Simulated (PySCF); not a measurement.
Molecule: cis-1,3-dimethylcyclohexane, C$_{8}$H$_{16}$.

Mapped SMILES: `[CH3:1][C@@H:2]1[CH2:3][CH2:4][CH2:5][C@H:6]([CH3:7])[CH2:8]1`; H(Xn) means a hydrogen on atom n. Ha(C3), Ha(C4), Ha(C5), Ha(C8) are cis to C1 on the ring; Hb(C3), Hb(C4), Hb(C5), Hb(C8) are trans to C1 on the ring.

Geometry PBE0-D3(BJ)/def2-SVP throughout; GIAO in PySCF, gas phase, one conformer, non-relativistic; equivalent atoms averaged; functional PBE0.

For orientation, 6-31G gives these shifts δ (against TMS at the same level): C2/C6 32.4, C3/C5 34.9, C4 27.0, C1/C7 24.8, Ha(C4) 1.73, Hb(C3)/Hb(C5) 1.65, H(C1)/H(C7) 1.07, Hb(C4) 1.52, H(C2)/H(C6) 1.57 ppm.

A run gave: C2/C6 34.2, C3/C5 36.7, C4 28.7, C1/C7 24.7, Ha(C4) 1.64, Hb(C3)/Hb(C5) 1.46, H(C1)/H(C7) 0.91, Hb(C4) 1.23, H(C2)/H(C6) 1.08 ppm (shifts δ (against TMS at the same level)).

Task: Which basis set was used in that run?
A. def2-SVP
B. pcSseg-0
C. aug-cc-pVDZ
D. pcSseg-1

Result: D. C2/C6 tells them apart best: pcSseg-1 gives 34.2, def2-SVP gives 31.8, pcSseg-0 gives 31.5, aug-cc-pVDZ gives 36.0 ppm.

Wall time of the runs with 24 atoms in the input: PBE0/pcSseg-0 NMR shielding, 13 s; PBE0/6-31G NMR shielding, 17 s; PBE0/def2-SVP NMR shielding, 41 s; PBE0/pcSseg-1 NMR shielding, 44 s; PBE0/aug-cc-pVDZ NMR shielding, 1.9 min. They ran on one thread (processor not recorded). This isn't a like-for-like benchmark.
